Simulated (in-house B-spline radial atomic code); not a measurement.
## Response and correlation of the fermium ion Fm²²⁺

Closed shell [Xe] 4f14 5d10. Computed with an all-electron radial atomic-structure program (B-spline basis): Dirac-Hartree-Fock, relativistic RPA (time-dependent Dirac-Hartree-Fock) for the response and second-order many-body perturbation theory for correlation, no-pair Dirac-Coulomb Hamiltonian, finite nucleus.

```tsv
multipole (bohr³, bohr⁵, bohr⁷)	uncoupled	coupled RPA
dipole	0.35531	0.28879
quadrupole	0.13745	0.14231
octupole	0.10141	?
```

(1) What is the coupled octupole polarisability?

(2) Which subshells carry the dipole polarisability?

(3) What does the dipole shielding factor come to?

Dipole polarisability at imaginary frequency:

| u (Eh) | α(iu) (bohr³) |
| --- | --- |
| 0 | 0.2888 |
| 5.52 | 0.1876 |
| 16.5 | 0.06043 |
| 33.1 | 0.02395 |
| 55.2 | 0.01155 |
| 110 | 0.003891 |
| 221 | 0.001166 |
| 552 | 0.0002154 |

(4) What dispersion coefficients follow for two such ions (the dispersion part alone)?

Lowest J = 1 odd-parity excitations:

| energy (eV) | oscillator strength | leading channel | weight |
| --- | --- | --- | --- |
| 142.98 | 0.00222 | 5d5/2 → f5/2 | 0.881 |
| 155.59 | 0.425 | 5d5/2 → f7/2 | 0.5 |
| 185.18 | 4.72 | 5d3/2 → f5/2 | 0.463 |
| 192.23 | 5.36 | 5d3/2 → p1/2 | 0.773 |
| 208.75 | 1.72 | 5d5/2 → p3/2 | 0.982 |
| 225.72 | 0.13 | 5d3/2 → p3/2 | 0.988 |
| 290.01 | 1.03 | 5p3/2 → s1/2 | 0.993 |
| 329.95 | 3.45e-05 | 5d5/2 → f5/2 | 0.899 |

Second-order correlation energy by the highest angular momentum of the excited pair (hartree): s -0.04513, p -0.3167, d -0.7779, f -1.712, g -1.617, h -0.5875, i -0.2727, k -0.1377.

(5) What is the second-order correlation energy at the partial-wave limit?

Results:

(1) 0.11012 atomic units, +9 % against the uncoupled value.

(2) 5d5/2 57.7 %, 5d3/2 35.6 %, 5p3/2 3.4 %.

(3) The dipole shielding factor is 0.781, against the exact N/Z = 78/100 = 0.780 of the non-relativistic theorem.

(4) C6 = (3/π)∫α(iu)²du = 0.4984 hartree·bohr⁶ and C8 = 1.365 hartree·bohr⁸.

(5) The listed waves sum to -5.4675 hartree; extrapolating the increments as (l + 1/2)⁻⁴ gives -5.749 hartree, -2.01 eV per electron.

The calculation behind this took 38 s of wall time on one thread (processor not recorded).
